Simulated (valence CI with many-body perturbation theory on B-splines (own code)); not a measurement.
Hyperfine factors and g values of Og69+

Calculated by relativistic CI+MBPT: three valence electrons over a frozen Dirac-Fock core [Kr] 4d10, a basis of 8 s, 8 p, 9 d, 9 f, 6 g, 3 h, 2 i functions for each j, with the one-electron correlation potential Σ1, the two-electron term Σ2, the three-electron term Σ3, Breit, model QED; selected CI, second order for the rest, scaled by the run's own slope (own B-spline code, finite nucleus).

The last digits are not significant, and no measured levels were compared; by estimate large intervals hold to a few tenths of a per cent, small ones and those within an open d or f shell to about a per cent. Core correlation moves these levels by up to 14000 cm⁻¹, and in measured spectra 5 to 20 % of such shifts remained as error; rates that hang on mixing are uncertain with them. Only levels of the ground parity were solved; by the run's estimate the other parity begins above the list, which can be wrong where configurations are misplaced. The start configuration was taken from a lighter ion of the sequence.

A/g_I is the dipole constant over the nuclear g factor μ/I (μ in nuclear magnetons, uniformly magnetised nucleus), B/Q the quadrupole constant per barn. Both hold the static response of the core; the bare values leave it out. Large factors of s and p1/2 electrons are usually good to 5 to 10 %; those of open d and f shells near neutrality can be off by tens of per cent, and small factors of p3/2, d and f electrons come from cancelling terms and can be off by a factor of two or in sign, in half-filled shells by more. B is blank for J = 1/2, where it vanishes, and for nearly pure S terms. Energies count from the lowest level.

Levels are named by their leading jj configuration (3d3/2^4 stands for four electrons in 3d with j = 3/2), which in mixed levels can hold well under half, so a name can repeat and another be missing. Letters in brackets count levels of one name in rising energy.

| Level | E (eV) | g | A/g_I (MHz) | A/g_I bare | B/Q (MHz/b) | B/Q bare |
| --- | --- | --- | --- | --- | --- | --- |
| (4f5/2^3) J=9/2 | 0.00 | 0.824 | 36600 | 36600 | 2300 | 2060 |
| (4f5/2^3) J=3/2 | 11.21 | 0.820 | 36700 | 36700 | -1220 | -1080 |
| (4f5/2^3) J=5/2 | 18.64 | 0.820 | 36700 | 36600 | 1360 | 1230 |
| (4f5/2^2 4f7/2) J=11/2 [a] | 56.80 | 0.975 | 27200 | 28100 | 12300 | 10500 |
| (4f5/2^2 4f7/2) J=9/2 [a] | 62.20 | 0.980 | 27300 | 28500 | -11500 | -10200 |
| (4f5/2^2 4f7/2) J=13/2 | 66.55 | 0.981 | 27100 | 28300 | 47000 | 40900 |
| (4f5/2^2 4f7/2) J=5/2 [a] | 66.87 | 1.001 | 25200 | 26300 | -25500 | -22500 |
| (4f5/2^2 4f7/2) J=7/2 [a] | 67.25 | 0.973 | 27600 | 28700 | -29200 | -25700 |
| (4f5/2^2 4f7/2) J=3/2 [a] | 67.33 | 1.215 | 12700 | 15400 | -15900 | -14400 |
| (4f5/2^2 4f7/2) J=15/2 | 71.34 | 0.993 | 26700 | 28000 | 79600 | 69200 |
| (4f5/2^2 4f7/2) J=7/2 [b] | 72.86 | 1.063 | 21300 | 22700 | 11600 | 9590 |
| (4f5/2^2 4f7/2) J=5/2 [b] | 75.46 | 1.063 | 22000 | 23700 | 30400 | 26900 |
| (4f5/2^2 4f7/2) J=1/2 | 75.55 | 0.200 | 79600 | 76700 |  |  |
| (4f5/2^2 4f7/2) J=3/2 [b] | 75.63 | 1.023 | 25000 | 26500 | 9590 | 8700 |
| (4f5/2^2 4f7/2) J=11/2 [b] | 75.80 | 1.021 | 24500 | 25800 | 30700 | 26000 |
| (4f5/2^2 4f7/2) J=9/2 [b] | 80.89 | 1.039 | 23200 | 24700 | 36400 | 31400 |
| (4f5/2^2 4f7/2) J=7/2 [c] | 98.75 | 1.151 | 16700 | 19100 | 77200 | 67300 |
| (4f5/2 4f7/2^2) J=13/2 [a] | 117.51 | 1.059 | 21500 | 22800 | 25500 | 21800 |
| (4f5/2 4f7/2^2) J=9/2 [a] | 123.64 | 1.061 | 22100 | 23800 | -18500 | -15900 |
| (4f5/2 4f7/2^2) J=15/2 | 125.06 | 1.067 | 21500 | 23100 | 53300 | 45800 |
| (4f5/2 4f7/2^2) J=11/2 [a] | 125.20 | 1.097 | 19000 | 20700 | 3450 | 2250 |
| (4f5/2 4f7/2^2) J=7/2 [a] | 125.76 | 1.073 | 20600 | 22000 | -28600 | -25000 |
| (4f5/2 4f7/2^2) J=3/2 [a] | 127.40 | 1.297 | 5710 | 8390 | -5190 | -4240 |
| (4f5/2 4f7/2^2) J=9/2 [b] | 130.68 | 1.116 | 17500 | 19200 | 17200 | 14600 |
| (4f5/2 4f7/2^2) J=5/2 [a] | 130.79 | 1.158 | 15500 | 17700 | -31600 | -27800 |
| (4f5/2 4f7/2^2) J=1/2 | 133.58 | 0.436 | 62300 | 60100 |  |  |
| (4f5/2 4f7/2^2) J=11/2 [b] | 133.73 | 1.063 | 22000 | 23700 | 10300 | 8900 |
| (4f5/2 4f7/2^2) J=13/2 [b] | 133.99 | 1.040 | 23200 | 24700 | 38100 | 33600 |
| (4f5/2 4f7/2^2) J=17/2 | 135.10 | 1.046 | 22600 | 24100 | 99900 | 87000 |
| (4f5/2 4f7/2^2) J=3/2 [b] | 136.84 | 0.991 | 26300 | 27500 | 25200 | 21600 |
| (4f5/2 4f7/2^2) J=5/2 [b] | 138.62 | 0.954 | 29500 | 30600 | -2390 | -1640 |
| (4f5/2 4f7/2^2) J=7/2 [b] | 140.29 | 1.232 | 9010 | 11000 | 62700 | 54500 |
| (4f5/2 4f7/2^2) J=9/2 [c] | 145.00 | 1.042 | 23600 | 25300 | 17600 | 15700 |
| (4f5/2 4f7/2^2) J=7/2 [c] | 149.54 | 1.018 | 25700 | 27400 | 20400 | 17900 |
| (4f5/2 4f7/2^2) J=5/2 [c] | 163.39 | 0.918 | 32400 | 33600 | 67000 | 58300 |
| (4f7/2^3) J=15/2 | 181.13 | 1.110 | 17700 | 19300 | 39900 | 34400 |
| (4f7/2^3) J=9/2 | 186.72 | 1.123 | 17400 | 19100 | -21400 | -18300 |
| (4f7/2^3) J=11/2 | 190.43 | 1.123 | 17300 | 19100 | 6700 | 5820 |
| (4f7/2^3) J=3/2 | 191.51 | 1.112 | 17600 | 19200 | -30100 | -25800 |
| (4f7/2^3) J=5/2 | 202.56 | 1.083 | 18900 | 20100 | 49300 | 42500 |

Timing: the run behind this took 90 s on one thread of Intel Xeon at 2.3 GHz. The host was shared with other jobs.
